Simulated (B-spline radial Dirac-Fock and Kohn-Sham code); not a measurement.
Lr 5p3/2: cross section and angular parameters

System: the Lr atom, configuration [Rn] 5f14 7s2 7p1; threshold 305.5 eV (orbital energy of the model). Calculated with a radial finite-basis atomic code, using Dirac-Hartree-Slater photoionisation with a Latter tail; cross sections with all multipoles, angular parameters from the dipole term and its interference with E2.

For linearly polarised light dσ/dΩ = σ/(4π) [1 + β P₂(cos θ) + (δ + γ cos²θ) sin θ cos φ], with θ from the polarisation vector and φ the angle between the beam and the projection of the electron momentum on the plane normal to the polarisation.

```
hν (eV)  σ (kb)       β       γ       δ
    366     223  -0.726   0.055   0.014
    677     115   0.093   0.011   0.079
    800    95.4   0.328   0.130   0.069
   1000    72.9   0.600   0.267   0.050
   1050    68.6   0.653   0.291   0.046
   1170       ?       ?       ?       ?
   1470    42.9   0.963   0.385   0.018
   1660    35.8   1.055   0.385   0.010
   1910    29.1   1.151   0.367   0.002
   2140    24.4   1.221   0.339  -0.002
   7780    2.36   1.701  -0.028   0.016
 9251.7    1.65   1.732   0.040   0.024
  15000   0.569   1.784   0.506   0.045
```

Q: Give the values at 1170 eV.

A: σ = 59.4 kb, β = 0.763, γ = 0.336, δ = 0.037.
